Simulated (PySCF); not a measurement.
Geometry (Å), atoms numbered from 1 in this order:
```xyz
19

C    -2.267    0.629   -0.296
C    -1.639   -0.675    0.044
C    -2.182   -1.879    0.422
N    -1.203   -2.812    0.639
C    -0.081   -2.195    0.397
N    -0.265   -0.882    0.027
Si    0.986    0.308   -0.386
O     2.431   -0.434   -0.232
Si    3.743   -1.418    0.002
H    -3.360    0.540   -0.234
H    -1.962    1.433    0.396
H    -2.021    0.958   -1.320
H    -3.239   -2.113    0.548
H     0.912   -2.640    0.471
H     0.880    1.458    0.551
H     0.777    0.759   -1.788
H     3.739   -2.498   -1.026
H     3.673   -2.023    1.363
H     4.983   -0.602   -0.126
```

Calculated, not measured (PySCF 2.14): PBE0/pcSseg-1 with gauge-including orbitals, geometry: PBE0-D3(BJ)/def2-SVP. One conformer, isolated molecule, fast rotation and ring inversion assumed for equivalent nuclei, relativity neglected.

Predict the 2D correlation tables (HSQC, COSY, HMBC).

Results:



HSQC (one-bond C–H):
```
                δH          δC
        7.28 (H14)  141.0 (C5)
        7.02 (H13)  136.6 (C3)
2.25 (H10/H11/H12)   10.8 (C1)
```

HMBC (two and three bonds, from the bond graph):
```
                δH                                 δC
        7.28 (H14)             136.6 (C3), 131.4 (C2)
        7.02 (H13)  141.0 (C5), 131.4 (C2), 10.8 (C1)
    5.50 (H15/H16)             141.0 (C5), 131.4 (C2)
2.25 (H10/H11/H12)             136.6 (C3), 131.4 (C2)
```

No COSY cross peaks are expected.

Chemical shifts δ = σref − σ; TMS for ¹H, ¹³C, all at this level.

Short H···H contacts in this conformer between protons four or more bonds apart (candidates for NOE cross peaks, intensity ∝ r⁻⁶): H10···H13 2.77 Å.

Shifts are as computed. Against solution values, carbons near 30 ppm lie about +2 ppm off and those near 130 ppm about +5 ppm. Of 1309 compounds with measured shifts, 239 miss one by over three times the rms of a fit or turn the order of signals round; such compounds aren't used in these exercises.

Run time: the PBE0/pcSseg-1 NMR shielding run behind this (19 atoms in its input) took 55 s on one thread of Arm Neoverse V1, with a peak memory of 1 GiB. The host was shared with other jobs.
